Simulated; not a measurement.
**A geometry optimisation of CH5InSi2 with B3LYP-D3(BJ)/def2-SVP**

The starting geometry of this gas-phase singlet was optimised with GFN2-xTB.

```xyz
9

C    -1.7795    0.6337   -0.4285
In   -3.5096   -1.1159   -0.0827
Si   -1.3553    2.3428   -0.2100
Si   -2.8232    0.4807   -2.1835
H    -2.3852    3.2736    0.2675
H    -0.1497    3.1469   -0.4594
H    -0.8977   -0.0096   -0.5808
H    -3.5296    1.8123   -2.2119
H    -1.7739    0.8225   -3.1965
```

Predict what it relaxes into with B3LYP-D3(BJ)/def2-SVP.

It rearranges, giving a structure given below by its coordinates. Distances that change by over a tenth: Si3–Si4 (3.08 → 2.56 Å), Si4–H8 (1.51 → 1.85 Å). Contacts that open: In2–Si4 (2.73 → 3.51 Å). Contacts that close: Si3–H8 (3.00 → 1.62 Å).

The energy falls by 0.57 eV over 22 steps:

```json
{"step": "1", "E − E(last) (eV)": "0.570"}
{"step": "3", "E − E(last) (eV)": "0.302"}
{"step": "6", "E − E(last) (eV)": "0.234"}
{"step": "8", "E − E(last) (eV)": "0.225"}
{"step": "10", "E − E(last) (eV)": "0.222"}
{"step": "13", "E − E(last) (eV)": "0.117"}
{"step": "15", "E − E(last) (eV)": "0.021"}
{"step": "17", "E − E(last) (eV)": "0.003"}
{"step": "20", "E − E(last) (eV)": "0.000"}
{"step": "22", "E − E(last) (eV)": "0.000"}
```

Final geometry (Å):

```
atom    x (Å)    y (Å)    z (Å)
   C  -1.9113   0.3482  -0.6313
  In  -3.3521  -0.8711   0.6586
  Si  -1.8716   2.1739  -0.5718
  Si  -2.6877   0.6262  -2.4440
   H  -2.7444   2.9019   0.3944
   H  -0.5977   2.9057  -0.7944
   H  -0.9002  -0.0912  -0.6235
   H  -2.7578   2.3982  -1.9072
   H  -1.3809   0.9950  -3.1667
```

No frequencies were run, so the end isn't proven a minimum. Atoms past krypton carry core potentials, without spin–orbit terms. Run with an electronic-structure code, 62 s on 2 threads of Intel(R) Xeon(R) Platinum 8375C CPU @ 2.90GHz (Ice Lake), with other jobs on the host.
